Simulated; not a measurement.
Results of a calculation; reference values are marked as such.
The iodine ion I+, configuration [Kr] 4d10 5s2 5p4. Code: a radial shooting solver on a logarithmic mesh with Libxc functionals. Model: scalar-relativistic Kohn-Sham, LDA (Slater exchange, Perdew-Zunger correlation), spin-polarised, spherical densities, point nucleus; open shells are filled with parallel spins first (spin-orbit coupling, left out, can overturn this in heavy ions).

Normalised radial functions P(r) = r R(r), r in bohr:

r	4p down	4d down
0.001095	0.0015	0.0000
0.001264	0.0019	0.0000
0.00146	0.0024	0.0000
0.001673	0.0031	0.0000
0.001932	0.0040	0.0000
0.002231	0.0051	0.0000
0.002577	0.0066	0.0000
0.002976	0.0085	0.0001
0.003437	0.0110	0.0001
0.003969	0.0141	0.0001
0.004547	0.0178	0.0002
0.005252	0.0229	0.0003
0.006065	0.0293	0.0005
0.007004	0.0375	0.0007
0.008089	0.0477	0.0011
0.009342	0.0606	0.0016
0.01079	0.0765	0.0023
0.01236	0.0950	0.0034
0.01428	0.1186	0.0050
0.01649	0.1471	0.0073
0.01904	0.1807	0.0106
0.02199	0.2196	0.0155
0.02539	0.2633	0.0223
0.02933	0.3110	0.0319
0.0336	0.3578	0.0444
0.0388	0.4060	0.0623
0.04481	0.4482	0.0864
0.05176	0.4780	0.1181
0.05977	0.4875	0.1589
0.06903	0.4677	0.2098
0.07972	0.4101	0.2711
0.09134	0.3151	0.3376
0.1055	0.1696	0.4143
0.1218	-0.0169	0.4918
0.1407	-0.2294	0.5612
0.1625	-0.4420	0.6103
0.1876	-0.6190	0.6249
0.2167	-0.7206	0.5902
0.2483	-0.7143	0.5012
0.2867	-0.5780	0.3415
0.3311	-0.3093	0.1177
0.3824	0.0621	-0.1551
0.4417	0.4785	-0.4495
0.5101	0.8660	-0.7295
0.5891	1.1526	-0.9569
0.6749	1.2864	-1.0950
0.7794	1.2714	-1.1442
0.9001	1.1217	-1.0960
1.04	0.8899	-0.9697
1.201	0.6356	-0.7946
1.387	0.4076	-0.6031
1.601	0.2331	-0.4229
1.835	0.1229	-0.2801
2.119	0.0547	-0.1658
2.447	0.0209	-0.0889
2.826	0.0068	-0.0427
3.263	0.0018	-0.0181
3.769	0.0004	-0.0066
4.353	0.0001	-0.0021
4.987	0.0000	-0.0006
5.759	0.0000	-0.0001
6.651	0.0000	0.0000
7.681	0.0000	0.0000

4p down: eigenvalue -136.77 eV, 2 radial nodes at r = 0.120, 0.374 bohr, <r> = 0.792 bohr, 90 % of the charge inside 1.16 bohr. 4d down: eigenvalue -59.685 eV, 1 radial node at r = 0.353 bohr, <r> = 0.920 bohr, 90 % of the charge inside 1.40 bohr.

Run time: the calculation behind this took 0.28 s on one thread (processor not recorded).
